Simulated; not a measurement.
`C[Si](C)(C)[O][In]([Cl])[Cl]` + `C[O][Zn][CH3]` → `[CH3][Zn][O][Si](C)(C)C` + `C[O][In]([Cl])[Cl]`  (redistribution)

Program: an electronic-structure code. Geometries: PBE0-D4/def2-TZVP. ΔE: electronic, gas phase. CBS: MP2 limit from def2 TZ/QZ plus the TZ coupled-cluster correction, frozen cores. DFT in def2-TZVPP. B3LYP here is the variant with VWN-RPA as its local correlation; programs differ in this. HSE06 is defined as in plane-wave codes. def2 core potentials past Kr. For In outer-core shells are correlated without core-valence functions, which leaves a few kJ/mol of doubt a bond. Scalar relativity is left out up to krypton. One conformer a species, not always the lowest.

```csv
level,ΔE (kJ/mol),difference from CCSD(T)/CBS
PBE-D4,-8.4,0.0
revPBE-D4,-8.9,-0.5
B3LYP-D4,-8.7,-0.3
r2SCANh-D4,-9.5,-1.1
BHLYP-D4,-7.7,0.7
PBE-QIDH,-9.4,-1.0
PBE,-11.0,-2.6
r2SCAN0,-10.4,-2.0
HSE06,-10.7,-2.3
CAM-B3LYP,-12.1,-3.7
LC-ωPBE,-10.0,-1.6
RPA@PBE/def2-TZVPP,-9.4,-1.0
MP2/def2-TZVPP,-8.3,0.1
SCS-MP2/def2-TZVPP,-9.6,-1.2
MP2/def2-QZVPP,-7.9,0.5
SCS-MP2/def2-QZVPP,-9.2,-0.8
CCSD(T)/CBS,-8.4,0
```

Largest T1 diagnostic among the species: 0.015.

In def2-TZVPP, CCSD(T) changes the Hartree–Fock value by +3.9 kJ/mol (the triples alone add +0.6 kJ/mol) and MP2 changes it by +4.7 kJ/mol. The D4 term adds +4.3 kJ/mol with B3LYP and +2.7 kJ/mol with PBE0; it sums over pairs of atoms, weighted by their polarisabilities, and B3LYP, whose exchange is more repulsive, gets the larger term. Leaving LDA and LC-ωPBE aside and taking each functional with its dispersion term where it has one, the values, not all of them listed here, spread over 3.8 kJ/mol, from B2PLYP to BHLYP-D4.

CCSD(T)/CBS has its own doubt, a few kJ/mol and more with outer-core shells, so smaller differences from it don't rank the levels.

Wall-clock times of runs on species here (8 to 19 atoms): PBE-D4/def2-TZVPP single point (4 runs), 2.7 to 9 s each on 2 to 4 threads, plus one NVIDIA H100 GPU for 2 of the runs; CCSD(T)/def2-TZVPP single point (2 runs), 53 s to 3.3 min each on 4 threads, plus one NVIDIA H100 GPU for one of the runs. They ran on AMD EPYC 7R13 or Arm Neoverse V1 (where recorded). Some hosts and some GPUs were shared with other jobs. The program was a development build.
